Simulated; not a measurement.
Reaction (cleavage of the Si–B bond): `CB(Cl)B[SiH3]` + `NBF` → `FBN[SiH3]` + `BB(C)Cl`

Program: an electronic-structure code. Geometries: PBE0-D4/def2-TZVP. ΔE: electronic, gas phase. CBS: MP2 limit from def2 TZ/QZ plus the TZ coupled-cluster correction, frozen cores. This one scheme is used for every species. Functionals use def2-TZVPP. One conformer a species, not always the lowest.

```tsv
level	ΔE (kJ/mol)	difference from CCSD(T)/CBS
PBE-D4	-24.8	22.1
ωB97X-V	-45.3	1.6
ωB97M-V	-47.6	-0.7
B2PLYP	-48.5	-1.6
r2SCAN	-38.1	8.8
PBE0	-33.0	13.9
CCSD/def2-TZVPP	-48.6	-1.7
MP2/def2-QZVPP	-53.7	-6.8
SCS-MP2/def2-QZVPP	-57.0	-10.1
HF/CBS(def2)	-67.4	-20.5
CCSD(T)/CBS	-46.9	0
```

Largest T1 diagnostic among the species: 0.013.

From PBE to PBE0 (25 % exact exchange), in def2-TZVPP and without D4, ΔE moves by −7.4 kJ/mol. In def2-TZVPP, CCSD(T) changes the Hartree–Fock value by +19.8 kJ/mol (the triples alone add +2.7 kJ/mol) and MP2 changes it by +13.1 kJ/mol.

CCSD(T)/CBS has its own doubt, a few kJ/mol and more with outer-core shells, so smaller differences from it don't rank the levels.

Wall-clock times of runs on species here (6 to 12 atoms): PBE-D4/def2-TZVPP single point (4 runs), 0.45 to 2.9 s each on 2 to 4 threads; CCSD(T)/def2-QZVPP single point, 2.8 min on 2 threads. They ran on various Arm Neoverse and Intel Xeon processors (where recorded). Some hosts were shared, and the program was a development build.
